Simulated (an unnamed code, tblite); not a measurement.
Removing and adding an electron: W(OMe)F5 (CH₃F₅OW). Charge 0, multiplicity 1. Geometry: r2SCAN-D4/def2-SVP. The unnamed code, gas phase; energy differences of separate SCF runs; the oxidised species was run as a doublet alone; the reduced species was run as a doublet alone.

```xyz
11

W     0.666    0.766    0.688
O    -0.461   -0.524    0.032
C    -1.092   -1.254   -0.982
H    -1.700   -0.569   -1.596
H    -1.737   -2.020   -0.528
H    -0.326   -1.736   -1.611
F     1.856    2.123    1.138
F    -0.067    1.979   -0.530
F     1.439   -0.349    1.960
F     1.945    0.227   -0.563
F    -0.524    1.355    1.990
```

In the def2 sets W takes a core potential; there is no spin–orbit coupling. The xTB rows come from tblite. LC-ωPBE has ω = 0.4 bohr⁻¹. HOMO above LUMO, or a gap near zero within one spin, warns that the state may not be the lowest or that an electron is smeared out.

```tsv
level	−HOMO (eV)	vertical IE (eV)	−LUMO (eV)	vertical EA (eV)	HOMO–LUMO gap (eV)	IE − EA (eV)	remarks
GFN1-xTB	13.28	16.25	7.60	4.55	5.68	11.70	–
GFN2-xTB	12.76	16.13	7.77	4.95	5.00	11.18	–
PBE-D4/def2-TZVP	8.66	11.74	4.41	–	4.25	–	gap within one spin near zero (+1 doublet)
PBE-D4/def2-TZVPD	8.67	–	4.44	1.23	4.23	–	HOMO above zero (-1 doublet)
PBE0-D4/def2-TZVP	10.34	12.30	3.86	–	6.48	–	–
PBE0-D4/def2-TZVPD	10.33	–	3.87	1.89	6.47	–	HOMO above zero (-1 doublet)
LC-ωPBE/def2-TZVP	13.07	12.58	1.55	–	11.52	–	–
LC-ωPBE/def2-TZVPD	13.06	–	1.56	2.23	11.50	–	–
```

   A HOMO above zero means that the electron is unbound at that level or that self-interaction error raises the level; the energy of removing that electron tells which. Raw xTB energy differences between charge states are shifted by several eV; the methods need an empirical correction for them.

Timing (inputs of 11 atoms), wall time on AMD EPYC 7R13: LC-wPBE/def2-TZVPD single point in the unnamed code (2 runs), 4.2 to 8 s each on one NVIDIA H100 GPU, with 2 threads. Each time covers all that its run computed. The hosts and some GPUs were shared, and the unnamed code was a development build.
